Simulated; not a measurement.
## Molecular dynamics of CH₇Cl₂NSi

Input:

```yaml
crystal:
  periodic: [false, false, false]
  atoms:
    - { symbol: Si, position_ang: [-0.3994, 0.8714, 1.1146] }
    - { symbol: "N", position_ang: [-0.0581, 0.0143, -0.7966] }
    - { symbol: C, position_ang: [0.2625, -1.3984, -0.8647] }
    - { symbol: Cl, position_ang: [0.9242, 0.3212, 2.5416] }
    - { symbol: Cl, position_ang: [-1.3187, 2.6716, 1.2073] }
    - { symbol: H, position_ang: [-1.5254, -0.021, 1.4193] }
    - { symbol: H, position_ang: [0.8572, 0.9904, -0.6494] }
    - { symbol: H, position_ang: [0.9936, 1.6142, 0.1008] }
    - { symbol: H, position_ang: [-0.8074, 0.2247, -1.4479] }
    - { symbol: H, position_ang: [0.5415, -1.686, -1.8799] }
    - { symbol: H, position_ang: [-0.575, -2.0208, -0.5429] }
    - { symbol: H, position_ang: [1.1051, -1.5818, -0.2023] }
magnetization:
  spin_polarized: true
basis:
  gaussian: { orbitals: STO-3G }
hamiltonian:
  xc: b3lyp
md:
  timestep: 0.5
  n_steps: 150
  ensemble: nve
  temperature: 100.0
  initial_velocities: maxwell_boltzmann
  seed: 506532
```

Command:

```bash
$ dft run input.yaml --threads 1 --pin off --max-ram 2048MiB --backend cpu --events-out ev --progress --plain --runs-dir out
```

It starts from a rough guess of a transition structure, not a stationary point.

Output, in part (one step line in 3, the closing report, with atoms numbered from 0):

```
md step     0: t =     0.00 fs  T =   100.0 K  F+E_penalty+E_count = -35166.42744063 eV  E_kin = 0.129260 eV  conserved = -35166.29818063 eV  (24 SCF iters)
md step     3: t =     1.50 fs  T =   163.8 K  F+E_penalty+E_count = -35166.51074289 eV  E_kin = 0.211739 eV  conserved = -35166.29900347 eV  (23 SCF iters)
md step     6: t =     3.00 fs  T =   263.9 K  F+E_penalty+E_count = -35166.64020829 eV  E_kin = 0.341064 eV  conserved = -35166.29914409 eV  (27 SCF iters)
md step     9: t =     4.50 fs  T =   381.5 K  F+E_penalty+E_count = -35166.79150799 eV  E_kin = 0.493113 eV  conserved = -35166.29839474 eV  (26 SCF iters)
md step    12: t =     6.00 fs  T =   582.9 K  F+E_penalty+E_count = -35167.05322189 eV  E_kin = 0.753496 eV  conserved = -35166.29972609 eV  (26 SCF iters)
md step    15: t =     7.50 fs  T =   817.1 K  F+E_penalty+E_count = -35167.35576038 eV  E_kin = 1.056174 eV  conserved = -35166.29958654 eV  (26 SCF iters)
md step    18: t =     9.00 fs  T =  1095.6 K  F+E_penalty+E_count = -35167.71858160 eV  E_kin = 1.416204 eV  conserved = -35166.30237741 eV  (24 SCF iters)
md step    21: t =    10.50 fs  T =  1206.8 K  F+E_penalty+E_count = -35167.86522092 eV  E_kin = 1.559957 eV  conserved = -35166.30526400 eV  (26 SCF iters)
md step    24: t =    12.00 fs  T =   986.6 K  F+E_penalty+E_count = -35167.57498775 eV  E_kin = 1.275234 eV  conserved = -35166.29975356 eV  (26 SCF iters)
md step    27: t =    13.50 fs  T =   879.4 K  F+E_penalty+E_count = -35167.43580496 eV  E_kin = 1.136689 eV  conserved = -35166.29911592 eV  (26 SCF iters)
md step    30: t =    15.00 fs  T =   976.9 K  F+E_penalty+E_count = -35167.56504678 eV  E_kin = 1.262677 eV  conserved = -35166.30236995 eV  (26 SCF iters)
md step    33: t =    16.50 fs  T =   945.5 K  F+E_penalty+E_count = -35167.52483060 eV  E_kin = 1.222206 eV  conserved = -35166.30262445 eV  (26 SCF iters)
md step    36: t =    18.00 fs  T =   790.4 K  F+E_penalty+E_count = -35167.31883593 eV  E_kin = 1.021730 eV  conserved = -35166.29710588 eV  (26 SCF iters)
md step    39: t =    19.50 fs  T =   972.3 K  F+E_penalty+E_count = -35167.55581083 eV  E_kin = 1.256816 eV  conserved = -35166.29899473 eV  (26 SCF iters)
md step    42: t =    21.00 fs  T =  1330.2 K  F+E_penalty+E_count = -35168.02321831 eV  E_kin = 1.719427 eV  conserved = -35166.30379118 eV  (26 SCF iters)
md step    45: t =    22.50 fs  T =  1428.1 K  F+E_penalty+E_count = -35168.14816873 eV  E_kin = 1.846022 eV  conserved = -35166.30214643 eV  (26 SCF iters)
md step    48: t =    24.00 fs  T =  1367.2 K  F+E_penalty+E_count = -35168.06811583 eV  E_kin = 1.767182 eV  conserved = -35166.30093419 eV  (26 SCF iters)
md step    51: t =    25.50 fs  T =  1302.1 K  F+E_penalty+E_count = -35167.98375901 eV  E_kin = 1.683058 eV  conserved = -35166.30070092 eV  (26 SCF iters)
md step    54: t =    27.00 fs  T =  1230.8 K  F+E_penalty+E_count = -35167.89329240 eV  E_kin = 1.590875 eV  conserved = -35166.30241694 eV  (25 SCF iters)
md step    57: t =    28.50 fs  T =  1108.6 K  F+E_penalty+E_count = -35167.73056853 eV  E_kin = 1.432970 eV  conserved = -35166.29759876 eV  (25 SCF iters)
md step    60: t =    30.00 fs  T =  1234.4 K  F+E_penalty+E_count = -35167.89801046 eV  E_kin = 1.595551 eV  conserved = -35166.30245983 eV  (26 SCF iters)
md step    63: t =    31.50 fs  T =  1280.0 K  F+E_penalty+E_count = -35167.95574825 eV  E_kin = 1.654482 eV  conserved = -35166.30126669 eV  (26 SCF iters)
md step    66: t =    33.00 fs  T =  1257.0 K  F+E_penalty+E_count = -35167.92295180 eV  E_kin = 1.624794 eV  conserved = -35166.29815821 eV  (26 SCF iters)
md step    69: t =    34.50 fs  T =  1431.1 K  F+E_penalty+E_count = -35168.15037792 eV  E_kin = 1.849853 eV  conserved = -35166.30052487 eV  (26 SCF iters)
md step    72: t =    36.00 fs  T =  1565.8 K  F+E_penalty+E_count = -35168.32943394 eV  E_kin = 2.024011 eV  conserved = -35166.30542318 eV  (26 SCF iters)
md step    75: t =    37.50 fs  T =  1296.8 K  F+E_penalty+E_count = -35167.97612841 eV  E_kin = 1.676244 eV  conserved = -35166.29988468 eV  (26 SCF iters)
md step    78: t =    39.00 fs  T =  1086.8 K  F+E_penalty+E_count = -35167.70406040 eV  E_kin = 1.404816 eV  conserved = -35166.29924403 eV  (26 SCF iters)
md step    81: t =    40.50 fs  T =  1065.8 K  F+E_penalty+E_count = -35167.67908116 eV  E_kin = 1.377697 eV  conserved = -35166.30138431 eV  (26 SCF iters)
md step    84: t =    42.00 fs  T =  1008.0 K  F+E_penalty+E_count = -35167.60246790 eV  E_kin = 1.302900 eV  conserved = -35166.29956765 eV  (28 SCF iters)
md step    87: t =    43.50 fs  T =  1037.3 K  F+E_penalty+E_count = -35167.63962058 eV  E_kin = 1.340794 eV  conserved = -35166.29882631 eV  (26 SCF iters)
md step    90: t =    45.00 fs  T =  1191.2 K  F+E_penalty+E_count = -35167.84175995 eV  E_kin = 1.539743 eV  conserved = -35166.30201710 eV  (26 SCF iters)
md step    93: t =    46.50 fs  T =  1209.5 K  F+E_penalty+E_count = -35167.86468906 eV  E_kin = 1.563417 eV  conserved = -35166.30127200 eV  (26 SCF iters)
md step    96: t =    48.00 fs  T =  1202.8 K  F+E_penalty+E_count = -35167.85433410 eV  E_kin = 1.554719 eV  conserved = -35166.29961515 eV  (26 SCF iters)
md step    99: t =    49.50 fs  T =  1244.4 K  F+E_penalty+E_count = -35167.91226043 eV  E_kin = 1.608503 eV  conserved = -35166.30375773 eV  (26 SCF iters)
md step   102: t =    51.00 fs  T =  1031.1 K  F+E_penalty+E_count = -35167.63191074 eV  E_kin = 1.332845 eV  conserved = -35166.29906533 eV  (26 SCF iters)
md step   105: t =    52.50 fs  T =   921.6 K  F+E_penalty+E_count = -35167.48849772 eV  E_kin = 1.191214 eV  conserved = -35166.29728336 eV  (26 SCF iters)
md step   108: t =    54.00 fs  T =  1084.4 K  F+E_penalty+E_count = -35167.70268803 eV  E_kin = 1.401702 eV  conserved = -35166.30098565 eV  (26 SCF iters)
md step   111: t =    55.50 fs  T =  1193.5 K  F+E_penalty+E_count = -35167.84551945 eV  E_kin = 1.542739 eV  conserved = -35166.30278038 eV  (26 SCF iters)
md step   114: t =    57.00 fs  T =  1174.8 K  F+E_penalty+E_count = -35167.81607571 eV  E_kin = 1.518575 eV  conserved = -35166.29750094 eV  (26 SCF iters)
md step   117: t =    58.50 fs  T =  1346.7 K  F+E_penalty+E_count = -35168.04460251 eV  E_kin = 1.740725 eV  conserved = -35166.30387749 eV  (26 SCF iters)
md step   120: t =    60.00 fs  T =  1291.5 K  F+E_penalty+E_count = -35167.97072070 eV  E_kin = 1.669438 eV  conserved = -35166.30128296 eV  (26 SCF iters)
md step   123: t =    61.50 fs  T =  1113.6 K  F+E_penalty+E_count = -35167.73853019 eV  E_kin = 1.439443 eV  conserved = -35166.29908759 eV  (26 SCF iters)
md step   126: t =    63.00 fs  T =  1050.8 K  F+E_penalty+E_count = -35167.65826250 eV  E_kin = 1.358248 eV  conserved = -35166.30001407 eV  (26 SCF iters)
md step   129: t =    64.50 fs  T =  1039.3 K  F+E_penalty+E_count = -35167.64531717 eV  E_kin = 1.343423 eV  conserved = -35166.30189426 eV  (23 SCF iters)
md step   132: t =    66.00 fs  T =  1005.1 K  F+E_penalty+E_count = -35167.59670003 eV  E_kin = 1.299160 eV  conserved = -35166.29753960 eV  (26 SCF iters)
md step   135: t =    67.50 fs  T =  1236.9 K  F+E_penalty+E_count = -35167.90219381 eV  E_kin = 1.598875 eV  conserved = -35166.30331925 eV  (25 SCF iters)
md step   138: t =    69.00 fs  T =  1323.7 K  F+E_penalty+E_count = -35168.01420278 eV  E_kin = 1.711047 eV  conserved = -35166.30315583 eV  (26 SCF iters)
md step   141: t =    70.50 fs  T =  1168.5 K  F+E_penalty+E_count = -35167.80968770 eV  E_kin = 1.510449 eV  conserved = -35166.29923821 eV  (26 SCF iters)
md step   144: t =    72.00 fs  T =  1119.3 K  F+E_penalty+E_count = -35167.74597316 eV  E_kin = 1.446863 eV  conserved = -35166.29910973 eV  (26 SCF iters)
md step   147: t =    73.50 fs  T =  1188.9 K  F+E_penalty+E_count = -35167.83908823 eV  E_kin = 1.536815 eV  conserved = -35166.30227319 eV  (24 SCF iters)
md step   150: t =    75.00 fs  T =  1120.5 K  F+E_penalty+E_count = -35167.74906583 eV  E_kin = 1.448398 eV  conserved = -35166.30066794 eV  (24 SCF iters)
Total energy: -35167.74930122 eV, -1292.3909492634 hartree
Atom 0 at     0.013078     1.341536     1.268094 Å, force    -1.098395    -1.923943    -2.613566 eV/Å
Atom 1 at    -0.161694    -0.379947    -1.645038 Å, force     1.131429    -0.940842     2.959556 eV/Å
Atom 2 at     0.157241    -1.806670    -1.070535 Å, force     0.702288     0.362924    -0.414100 eV/Å
Atom 3 at     0.875505     0.278977     2.780137 Å, force     0.741653    -0.211557     1.794249 eV/Å
Atom 4 at    -1.507870     2.702563     1.328195 Å, force    -1.085997     1.652369     0.949496 eV/Å
Atom 5 at    -0.852547     0.237400     0.706644 Å, force     1.396033     0.965609     0.019361 eV/Å
Atom 6 at     0.263656    -0.046260    -2.540599 Å, force     1.135491    -1.183465    -0.446984 eV/Å
Atom 7 at     1.067497     2.060041     0.564292 Å, force    -0.031756    -0.415893    -0.005083 eV/Å
Atom 8 at    -1.089778    -0.602842    -1.913650 Å, force    -3.730690     0.350661    -1.214061 eV/Å
Atom 9 at     0.032722    -2.665710    -1.805197 Å, force    -0.107416     0.829788     0.573953 eV/Å
Atom 10 at    -0.480730    -2.023975    -0.125719 Å, force     0.824110     0.730672    -1.779036 eV/Å
Atom 11 at     1.215404    -1.798726    -0.763045 Å, force     0.123250    -0.216323     0.176214 eV/Å
Dipole moment:     0.152038    -0.296294    -0.601547 e Å
```

All steps were run. The conserved energy stayed within 0.6 meV per atom of its start (net change -0.21 meV per atom), so the integration is sound. The system heated up, since it started high on the potential surface and ran downhill. A run of 0.075 ps of so small a system gives no equilibrium averages. The orbitals stay closed-shell, which can raise the energy where a bond breaks towards radicals; this wasn't checked here. Limits of this set-up: minimal basis.

The step under study would form Si1–H8, N2–H7 and break Si1–N2, H7–H8. These pairs go: Si1–H8 1.88 → 1.46 Å, N2–H7 1.35 → 1.05 Å, Si1–N2 2.12 → 3.39 Å, H7–H8 0.99 → 3.84 Å. In the last frame they stand as after the step (other bonds may differ from the relaxed reactants and products). It ends as CH5N + Cl2H2Si. Pairs count as bonded within 1.25 times the sum of covalent radii (0.12 Å more for H–H).

Last frame:

```xyz
12
Properties=species:S:1:pos:R:3
Si 0.013 1.341 1.268
N -0.162 -0.380 -1.645
C 0.157 -1.807 -1.071
Cl 0.875 0.279 2.780
Cl -1.508 2.703 1.328
H -0.853 0.237 0.707
H 0.264 -0.046 -2.541
H 1.067 2.060 0.564
H -1.090 -0.603 -1.914
H 0.033 -2.666 -1.805
H -0.481 -2.024 -0.126
H 1.215 -1.799 -0.763
```

The run took 3.8 min on 1 thread of AMD EPYC 9R45 96-Core Processor (Zen 5), with other jobs on the host, peak memory 0.19 GiB.
